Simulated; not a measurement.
Input (CCSD(T)/6-31G*):

Input:
```yaml
crystal:
  periodic: [false, false, false]
  atoms:
    - {symbol: C, position_ang: [3.65382060, -0.05817344, 0.15148793]}
    - {symbol: C, position_ang: [2.27162152, -0.65634114, -0.09434115]}
    - {symbol: C, position_ang: [1.13416918, 0.27663935, 0.31440139]}
    - {symbol: C, position_ang: [-0.25181586, -0.31185826, 0.06999296]}
    - {symbol: C, position_ang: [-1.39303755, 0.63702643, 0.49135019]}
    - {symbol: C, position_ang: [-2.75989461, 0.11476898, 0.23287234]}
    - {symbol: O, position_ang: [-3.19255644, -0.02354182, -1.06296067]}
    - {symbol: H, position_ang: [3.78639521, 0.86911548, -0.41125807]}
    - {symbol: H, position_ang: [3.79827067, 0.17512405, 1.20918683]}
    - {symbol: H, position_ang: [4.44664971, -0.74566695, -0.14875723]}
    - {symbol: H, position_ang: [2.16479548, -0.91012412, -1.15402048]}
    - {symbol: H, position_ang: [2.17710717, -1.59912670, 0.45402244]}
    - {symbol: H, position_ang: [1.22898741, 1.22222360, -0.23194469]}
    - {symbol: H, position_ang: [1.23859557, 0.52975365, 1.37566508]}
    - {symbol: H, position_ang: [-0.35524380, -1.25410720, 0.61669095]}
    - {symbol: H, position_ang: [-0.36434890, -0.56088931, -0.98981425]}
    - {symbol: H, position_ang: [-1.29965547, 0.85841644, 1.55828003]}
    - {symbol: H, position_ang: [-1.25988449, 1.59625044, -0.02957307]}
    - {symbol: H, position_ang: [-3.21726492, -0.61913029, 0.88335588]}
    - {symbol: H, position_ang: [-2.73313195, 0.61412412, -1.62273030]}
basis:
  gaussian:
    orbitals: 6-31G*
magnetization: {spin_polarized: true, initial_magnetization: 1}
correlation: {method: ccsd_t, electrons: outside_noble_gas}
```

End of the output:

```
7 core orbitals not correlated
reference -8424.34272189 eV, -309.5888848048 hartree; 22, 21 occupied and 102, 103 virtual orbitals, 1410 factors
second order -25.63857976 eV of doubles, -0.00000000 eV of singles
coupled cluster: 3.67 GiB planned
cycle   1  -26.91394323 eV  change    -1.3e0 eV  update   1.1e-1
cycle   2  -27.65839549 eV  change   -7.4e-1 eV  update   3.3e-2
cycle   3  -27.80724041 eV  change   -1.5e-1 eV  update   1.6e-2
cycle   4  -27.81352788 eV  change   -6.3e-3 eV  update   5.9e-3
cycle   5  -27.81310331 eV  change    4.2e-4 eV  update   2.9e-3
cycle   6  -27.81298023 eV  change    1.2e-4 eV  update   1.1e-3
cycle   7  -27.81266776 eV  change    3.1e-4 eV  update   3.5e-4
cycle   8  -27.81265445 eV  change    1.3e-5 eV  update   1.5e-4
cycle   9  -27.81267004 eV  change   -1.6e-5 eV  update   5.0e-5
perturbative correction -0.78006135 eV, -0.0286667259 hartree
Total energy: -8452.93545328 eV, -310.6396483027 hartree
```
